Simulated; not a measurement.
Input:

Input:
```yaml
crystal:
  periodic: [false, false, false]
  atoms:
    - {symbol: Au, position_ang: [-0.00000000, -0.00000000, -0.13274140]}
    - {symbol: C, position_ang: [0.00000000, 0.00000000, 1.74776176]}
basis:
  gaussian:
    orbitals: def2-TZVP
hamiltonian:
  xc: {name: HF}
magnetization: {spin_polarized: true, initial_magnetization: 1}
relax: {f_tol: 0.003, max_steps: 100}
```

What final total energy does it print?

-172.49808 Eh (HF/def2-TZVP). The basis has 71 functions.

The spin state was set by rule; other spins were not relaxed.

The determinant is spin-contaminated: <S^2> is 1.32 against 0.75 for a pure state.
